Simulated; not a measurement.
Someone meant to run R2SCAN/def2-SVP on CH$_{3}$F, charge +1, doublet, geometry from GFN2-xTB (a state made from the parent by changing its charge; the spin is typed, not shown lowest).

The program was given this input:
Input:
```yaml
crystal:
  periodic: [false, false, false]
  atoms:
    - {symbol: C, position_ang: [-0.57309101, 0.08399228, 0.11214081]}
    - {symbol: F, position_ang: [0.70399105, -0.11149350, -0.09491786]}
    - {symbol: H, position_ang: [-0.84497230, -0.07079984, 1.16789950]}
    - {symbol: H, position_ang: [-0.87922493, 1.08154650, -0.33862623]}
    - {symbol: H, position_ang: [-1.17317612, -0.51125881, -0.64785744]}
basis:
  gaussian:
    orbitals: def2-SVP
hamiltonian:
  xc: r2scan
total_charge: 1
```

The log (banner, timings and long lists left out):

```
Functional definition: r2SCAN
480 factors; their error is unknown
mean field evaluation 1: about -3777.9474 eV, gradient 6.2e1 eV
mean field evaluation 2: about -3758.4177 eV, gradient 1.1e2 eV
mean field evaluation 4: about -3785.1703 eV, gradient 7.5e0 eV
mean field evaluation 8: about -3785.2857 eV, gradient 1.5e-1 eV
mean field evaluation 16: about -3785.2612 eV, gradient 4.4e-5 eV
mean field evaluation 32: about -3784.7789 eV, gradient 2.7e0 eV
mean field -3785.26120619 eV, -139.1057835852 hartree, gradient 2.3e-5 eV, S^2 0.750000; 5 other end points of the search recorded, 0 dependent functions left out
reference -3785.26121173 eV, -139.1057837889 hartree; 9, 8 occupied and 34, 35 virtual orbitals, 480 factors
Total energy: -3785.26121173 eV, -139.1057837889 hartree
```

Task: Why isn't this the intended calculation, and what should change?

Result: The magnetization block was left out for an open shell. The run ends without an error, but with the result of another method (restricted open-shell): -139.10578 Eh against -139.10765 Eh for the correct input (1.17 kcal/mol). Mend: spin_polarized with the unpaired electrons.
```diff
 total_charge: 1
+magnetization: {spin_polarized: true, initial_magnetization: 1}
```
